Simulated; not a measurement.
Results of a calculation; reference values are marked as such.
Mc, configuration [Rn] 5f14 6d10 7s2 7p1 6f2 (a chosen configuration; the ground configuration is not known). Code: a radial shooting solver on a logarithmic mesh with Libxc functionals. Model: scalar-relativistic Kohn-Sham, PBE, spin-polarised, spherical densities, finite nucleus; open shells are filled with parallel spins first (spin-orbit coupling, left out, can overturn this in heavy ions); Fermi nuclear charge, rms radius 6.1 fm (estimated from 0.836 A^(1/3) + 0.57 fm).

Local quantities along the radius. ELF = 1/(1 + alpha^2) is the electron localisation function; alpha = (tau - tau_W)/tau_unif compares the Pauli kinetic energy density with that of the uniform gas (summed over spins). tau is taken from the large components.

| r (bohr) | ELF | alpha |
|---|---|---|
| 0.001061 | 1.000 | 0.01855 |
| 0.001521 | 0.999 | 0.02737 |
| 0.002163 | 0.998 | 0.04343 |
| 0.0031 | 0.994 | 0.07781 |
| 0.004409 | 0.976 | 0.1579 |
| 0.006319 | 0.876 | 0.3770 |
| 0.008985 | 0.550 | 0.9039 |
| 0.01288 | 0.332 | 1.417 |
| 0.01831 | 0.520 | 0.9615 |
| 0.02604 | 0.748 | 0.5801 |
| 0.03732 | 0.635 | 0.7589 |
| 0.05307 | 0.347 | 1.370 |
| 0.07606 | 0.617 | 0.7881 |
| 0.1082 | 0.602 | 0.8128 |
| 0.155 | 0.370 | 1.304 |
| 0.2204 | 0.699 | 0.6563 |
| 0.3159 | 0.353 | 1.354 |
| 0.4492 | 0.577 | 0.8561 |
| 0.6439 | 0.543 | 0.9172 |
| 0.9156 | 0.460 | 1.083 |
| 1.312 | 0.575 | 0.8591 |
| 1.866 | 0.492 | 1.016 |
| 2.675 | 0.323 | 1.448 |
| 3.803 | 0.064 | 3.830 |
| 5.451 | 0.011 | 9.337 |
| 7.751 | 0.037 | 5.098 |
| 11.11 | 0.049 | 4.383 |
| 15.8 | 0.013 | 8.742 |
| 22.64 | 0.001 | 38.72 |

On this mesh the ELF has minima near r = 0.013, 0.053, 0.16, 0.38, 0.77 bohr, which separate the shells, and maxima near 0.026 (0.75), 0.091 (0.69), 0.22 (0.70), 0.54 (0.65), 1.3 (0.58).

Cost: the run behind this took 0.44 s on one thread (processor not recorded).
